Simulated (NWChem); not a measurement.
```
            SMILES   formula  geometry optimised at
-  ---------------  --------  ---------------------
A     [SiH3][InH2]    InSiH5          PBE0/def2-SVP
B  [Be]([NH2])[Cl]   BeNH2Cl          PBE0/def2-SVP
C      [BeH][GeH3]    BeGeH4          PBE0/def2-SVP
D  [Si](F)(Cl)(O)F  SiHOClF2          PBE0/def2-SVP
```

**Question.** Rank by lowest singlet excitation energy, lowest first, as NWChem gives it at CAM-B3LYP/def2-SVP, TDA; def2 core potentials past Kr. Flexible species stand in one conformer each, which need not be the lowest.

**Answer.** A (4.02 eV), C (5.21 eV), B (6.14 eV), D (8.82 eV)
